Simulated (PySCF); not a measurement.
**Computed vibrations of [Dy(Cp)]2+**

[Dy(Cp)]2+ (singlet in the valence; each metal's 4f electrons, 9 of them, lie in its core potential, out of spins and levels). PySCF 2.14.0, RKS PBE0, Dy lcecp-1-SVP with ECP55, C def2-SVP, H def2-SVP; non-relativistic Hamiltonian with scalar-relativistic core potentials where named; density fitting; no spin-orbit coupling. Central differences of gradients.

```xyz
11

Dy    0.0000    0.0000   -0.6233
C     1.2108    0.0000    1.5675
C     0.3741    1.1515    1.5675
C    -0.9795    0.7117    1.5675
C    -0.9795   -0.7117    1.5675
C     0.3741   -1.1515    1.5675
H     2.3054    0.0000    1.6113
H     0.7124    2.1926    1.6113
H    -1.8651    1.3551    1.6113
H    -1.8651   -1.3551    1.6113
H     0.7124   -2.1926    1.6113
```

Run from Python with OMP_NUM_THREADS=2. Where DIIS fails, smearing, a level shift and second-order steps follow.
It took 68 s on 2 threads of Arm Neoverse V2 (shared host).

(1) What are the harmonic wavenumbers and infrared intensities?

(2) Is this a minimum?

An lcecp potential fixes the number of 4f electrons, so in runs with it no electron can move into or out of that shell.

Answers

(1) Modes are labelled in C5v; negative numbers are unstable modes, those under 60 cm⁻¹ near the noise; a finer grid moves soft modes by up to 10 cm⁻¹.
| cm⁻¹ | km/mol | symmetry |
| --- | --- | --- |
| 278 | 1.4 | e1 |
| 278 | 1.4 | e1 |
| 331 | 2.6 | a1 |
| 572 | 0.0 | e2 |
| 572 | 0.0 | e2 |
| 844 | 0.0 | e2 |
| 844 | 0.0 | e2 |
| 874 | 124.6 | a1 |
| 895 | 6.9 | e1 |
| 895 | 6.9 | e1 |
| 959 | 0.0 | e2 |
| 959 | 0.0 | e2 |
| 1034 | 19.2 | e1 |
| 1034 | 19.2 | e1 |
| 1081 | 0.0 | e2 |
| 1081 | 0.0 | e2 |
| 1150 | 5.5 | a1 |
| 1271 | 0.0 | a2 |
| 1425 | 0.0 | e2 |
| 1425 | 0.0 | e2 |
| 1470 | 23.9 | e1 |
| 1470 | 23.9 | e1 |
| 3212 | 0.0 | e2 |
| 3212 | 0.0 | e2 |
| 3221 | 93.8 | e1 |
| 3221 | 93.8 | e1 |
| 3232 | 11.4 | a1 |

(2) Yes. Ideal gas at 298.15 K and 1 bar: S = 321.7 J/(mol K), Cp = 86.9 J/(mol K), H − H(0 K) = 15.7 kJ/mol (rigid rotor, harmonic modes, spin degeneracy alone, that of the 4f electrons in the core included).
